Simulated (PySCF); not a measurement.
Molecule: SMILES COC(=O)C(F)(F)F, C3H3F3O2.

Cartesian coordinates in Å; atom numbers follow the order of the lines, from 1:
```xyz
11

C    -1.830    0.145    0.548
O    -0.470    0.528    0.387
C     0.353   -0.415   -0.037
O     0.066   -1.544   -0.303
C     1.782    0.151   -0.135
F     1.812    1.216   -0.931
F     2.209    0.518    1.071
F     2.604   -0.764   -0.616
H    -1.917   -0.654    1.298
H    -2.362    1.042    0.882
H    -2.244   -0.216   -0.404
```

Geometry PBE0-D3(BJ)/def2-SVP throughout; GIAO in PySCF 2.14, gas phase, one conformer, non-relativistic; equivalent atoms averaged; basis pcSseg-1.

For orientation, PBE0 gives these shifts δ (against TMS, H2O, CFCl3 at the same level): C3 164.0, C5 119.4, C1 53.4, O4 439.5, O2 184.6, F6/F7/F8 -87.9, H9/H10/H11 3.81 ppm.

A run gave: C3 167.3, C5 121.5, C1 54.1, O4 448.0, O2 183.8, F6/F7/F8 -77.1, H9/H10/H11 3.85 ppm (shifts δ (against TMS, H2O, CFCl3 at the same level)).

**Question.** Which functional was used in that run?
A. CAM-B3LYP
B. BLYP
C. LC-wPBE
D. B97-D
E. BP86

**Answer.** A. F6/F7/F8 tells them apart best: CAM-B3LYP gives -77.1, B97-D gives -99.9, BLYP gives -101.7, LC-wPBE gives -65.9, BP86 gives -103.6 ppm.

Wall times with 11 atoms in the input: PBE0/pcSseg-1 NMR shielding, 14 s; BP86/pcSseg-1 NMR shielding, 17 s; BLYP/pcSseg-1 NMR shielding, 21 s; B97-D/pcSseg-1 NMR shielding, 21 s; CAM-B3LYP/pcSseg-1 NMR shielding, 24 s; LC-wPBE/pcSseg-1 NMR shielding, 28 s. They ran on one thread (processor not recorded). Each time covers all that its run computed.
